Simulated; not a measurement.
A nudged elastic band was laid between two geometries of C2H4FNSi (9 atoms, charge 0, multiplicity 1).

The calculation used an electronic-structure code, RKS revPBE-D4/STO-3G.

* movable images: 9
* climbing image: yes
* spring: 5.0 eV/Å²
* optimiser: quadratic models (default)
* start path: IDPP
* force threshold: 0.05 eV/Å
* iteration limit: 60
* end points: relaxed

Image 0:

```xyz
9
Properties=species:S:1:pos:R:3
C -0.727 -1.028 -0.138
Si 0.682 0.127 0.349
F 2.119 -0.350 -0.311
C 0.277 1.831 -0.296
N 0.013 2.932 -0.726
H -0.548 -2.052 0.239
H -1.680 -0.669 0.291
H -0.845 -1.082 -1.234
H 0.798 0.244 1.807
```

Image 10:

```xyz
9
Properties=species:S:1:pos:R:3
C -0.829 -0.957 -0.022
Si 0.553 0.218 0.494
F 2.007 -0.559 0.604
C 0.697 1.548 -0.806
N 0.790 2.403 -1.660
H -0.615 -1.428 -0.998
H -0.966 -1.759 0.725
H -1.783 -0.407 -0.111
H 0.235 0.895 1.757
```

What changes between the two ends?

No bond is made or broken. The dihedral H6–C1–Si2–F3 goes from 62 to -59°. The two ends are copies of one structure, up to a mirror image or an exchange of like atoms.

Give the energies along the band, and the barrier.

The forces met the threshold. The highest image is number 5 of 0 to 10, 0.7 kcal/mol above the ends, which have the same energy within 2 meV. A vibrational analysis at the climbing image gives one clearly imaginary mode, 116i cm⁻¹: a first-order saddle point. Limits of this set-up: minimal basis.

```tsv
image	path coordinate (Å)	energy (kcal/mol)	dihedral H6–C1–Si2–F3 (°)
0	0.00	0.0	62
1	0.33	0.1	50
2	0.67	0.3	38
3	1.00	0.5	26
4	1.34	0.7	14
5	1.67	0.7	2
6	2.01	0.7	-10
7	2.35	0.5	-22
8	2.69	0.2	-35
9	3.03	0.1	-47
10	3.37	0.0	-59
```

What is the geometry of the highest image?


```xyz
9
Properties=species:S:1:pos:R:3
C -0.814 -0.977 -0.051
Si 0.583 0.189 0.469
F 2.053 -0.561 0.371
C 0.599 1.652 -0.690
N 0.604 2.591 -1.455
H -0.417 -1.979 -0.295
H -1.553 -1.093 0.760
H -1.341 -0.595 -0.943
H 0.374 0.728 1.817
```

What are the harmonic wavenumbers there?

116i, 130, 174, 251, 388, 402, 591, 746, 833, 851, 876, 974, 1003, 1469, 1647, 1649, 2236, 2518, 3242, 3408, 3416 cm⁻¹.

Run time: 67 s on 1 thread of Intel(R) Xeon(R) Processor @ 2.70GHz, with other jobs on the host, peak memory 0.1 GiB.
